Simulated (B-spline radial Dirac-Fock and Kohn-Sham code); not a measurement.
Auger parameter of curium: the L3 level and its strongest L3-MM line

Calculated with a radial atomic solver, using Dirac-Fock (average of configuration) total-energy differences with a finite nucleus, the Breit interaction including its frequency dependence, and self-energy and vacuum-polarisation corrections. The modified Auger parameter α′ is the binding energy plus the kinetic energy of the Auger electron; it does not depend on the energy zero. For free ions it tends to fall with charge, since less charge screens the final holes.

```
            species               configuration  binding 2p3/2 (eV)  Auger line  kinetic (eV)  α′ (eV)
                 Cm            [Rn] 5f7 6d1 7s2             18978.4    M4M5 J=4       10609.8  29588.1
                 Cm                [Rn] 5f7 6d3             18975.8    M4M5 J=4       10613.6  29589.5
                 Cm            [Rn] 5f7 7s2 7p1             18981.4    M4M5 J=4       10606.3  29587.7
                 Cm                [Rn] 5f8 7s2             18972.8    M4M5 J=4       10616.9  29589.7
                Cm⁺                [Rn] 5f7 7s2             18987.2    M4M5 J=4       10599.3  29586.5
               Cm²⁺                    [Rn] 5f8             18987.6    M4M5 J=4       10599.9  29587.4
               Cm³⁺                    [Rn] 5f7             19004.2    M4M5 J=4       10580.4  29584.7
               Cm³⁺                [Rn] 5f6 6d1             19010.5    M4M5 J=4       10572.6  29583.1
Cm³⁺ (Watson 2.2 Å)                    [Rn] 5f7             18984.6    M4M5 J=4       10600.1  29584.7
Cm³⁺ (Watson 2.7 Å)                    [Rn] 5f7             18988.2    M4M5 J=4       10596.4  29584.7
               Cm⁴⁺                    [Rn] 5f6             19022.6    M4M5 J=4       10559.4  29582.1
Cm⁴⁺ (Watson 1.8 Å)                    [Rn] 5f6             18990.7    M4M5 J=4       10591.4  29582.1
               Cm⁵⁺                    [Rn] 5f5             19042.6    M4M5 J=4       10537.0  29579.6
Cm⁵⁺ (Watson 2.7 Å)                    [Rn] 5f5             19015.9    M4M5 J=4       10563.7  29579.6
               Cm⁶⁺                    [Rn] 5f4             19063.9    M4M5 J=4       10513.2  29577.1
Cm⁶⁺ (Watson 1.8 Å)                    [Rn] 5f4             19015.9    M4M5 J=4       10561.2  29577.1
  Cm⁶⁺ (Watson 3 Å)                    [Rn] 5f4             19035.1    M4M5 J=4       10542.0  29577.1
               Cm⁷⁺  [Xe] 4f14 5d10 5f5 6s2 6p4             19077.1    M4M5 J=4       10501.4  29578.5
```

Of two of the runs behind this, the shorter took 73 s of wall time and the longer 94 s, on one thread of Arm Neoverse N1 or Arm Neoverse V1. The hosts were shared with other jobs.
